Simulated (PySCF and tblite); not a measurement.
The numbers below are computed, except where a source is named.
C5H8F4, numbered as in [CH3:1][CH2:2][C:3]([F:4])([F:5])[CH2:6][CH:7]([F:8])[F:9]. Free energies: PBE0-D3(BJ)/pcSseg-1 on GFN2-xTB structures plus GFN2-xTB thermal terms, symmetry and mirror images included. Conformers within 2.5 kcal/mol (GFN2-xTB free energy) were kept, 7 at most. GIAO shieldings: PBE0/pcSseg-1. Shifts are against TMS (¹H), TMS (¹³C), CFCl3 (¹⁹F) at the same level. Run with PySCF (density fitting) and tblite.

Torsions listed: C1–C2–C3–F4, F4–C3–C6–C7, C3–C6–C7–F8. Of a mirror pair one member is shown.

```json
{"conformer": "1", "shape": "180°, 59°, -168°", "point group": "C1", "mirror pair": "yes", "ΔE(DFT)": "0.00", "Δ(G−E) at 250 K": "0.00", "δ C6 (ppm)": "43.9"}
{"conformer": "2", "shape": "58°, 56°, -167°", "point group": "C1", "mirror pair": "yes", "ΔE(DFT)": "0.24", "Δ(G−E) at 250 K": "-0.24", "δ C6 (ppm)": "48.7"}
{"conformer": "3", "shape": "58°, -53°, -155°", "point group": "C1", "mirror pair": "yes", "ΔE(DFT)": "1.39", "Δ(G−E) at 250 K": "-0.41", "δ C6 (ppm)": "49.7"}
{"conformer": "4", "shape": "178°, -57°, -87°", "point group": "C1", "mirror pair": "yes", "ΔE(DFT)": "1.52", "Δ(G−E) at 250 K": "-0.33", "δ C6 (ppm)": "45.4"}
{"conformer": "5", "shape": "179°, -50°, -155°", "point group": "C1", "mirror pair": "yes", "ΔE(DFT)": "1.56", "Δ(G−E) at 250 K": "-0.29", "δ C6 (ppm)": "46.1"}
{"conformer": "6", "shape": "164°, -162°, -94°", "point group": "C1", "mirror pair": "yes", "ΔE(DFT)": "2.47", "Δ(G−E) at 250 K": "-0.13", "δ C6 (ppm)": "50.3"}
{"conformer": "7", "shape": "-64°, 24°, -163°", "point group": "C1", "mirror pair": "yes", "ΔE(DFT)": "2.85", "Δ(G−E) at 250 K": "-0.19", "δ C6 (ppm)": "48.2"}
```

Energies in kcal/mol; the thermal term leaves out symmetry numbers and mirror images.

Task: Work out the weights at 250 K and the ¹³C shift of C6 under fast exchange.

Result: RT = 0.497 kcal/mol. Each conformer gets RT ln(σ/g), with σ the rotational symmetry number and g = 2 for a mirror pair: 1: σ = 1, g = 2, G = 0.00 + 0.00 − 0.34 = -0.34, 0.00 above the lowest, exp(−ΔG/RT) = 1.000; 2: σ = 1, g = 2, G = 0.24 − 0.24 − 0.34 = -0.34, 0.00 above the lowest, exp(−ΔG/RT) = 0.991; 3: σ = 1, g = 2, G = 1.39 − 0.41 − 0.34 = 0.64, 0.98 above the lowest, exp(−ΔG/RT) = 0.138; 4: σ = 1, g = 2, G = 1.52 − 0.33 − 0.34 = 0.86, 1.20 above the lowest, exp(−ΔG/RT) = 0.089; 5: σ = 1, g = 2, G = 1.56 − 0.29 − 0.34 = 0.93, 1.27 above the lowest, exp(−ΔG/RT) = 0.078; 6: σ = 1, g = 2, G = 2.47 − 0.13 − 0.34 = 1.99, 2.34 above the lowest, exp(−ΔG/RT) = 0.009; 7: σ = 1, g = 2, G = 2.85 − 0.19 − 0.34 = 2.32, 2.67 above the lowest, exp(−ΔG/RT) = 0.005. The sum is 2.310, so the weights are 43.3, 42.9, 6.0, 3.9, 3.4, 0.4, 0.2 %. The averaged shift is 46.5 ppm. At 298.15 K it is 46.6 ppm. At 298.15 K the leading conformer alone gives 48.7 ppm and bare DFT energies give 46.0 ppm.

For its torsions the set is small; conformers may be missing.


Conformer gaps in pcSseg-1 on xTB geometries can be 2 kcal/mol off for S=O, P=O and other polar bonds.

Time and hardware: the run behind this (17 atoms in its input) took 3 min (wall time) on one thread of Arm Neoverse V2. The host was shared with other jobs, which can slow a run.
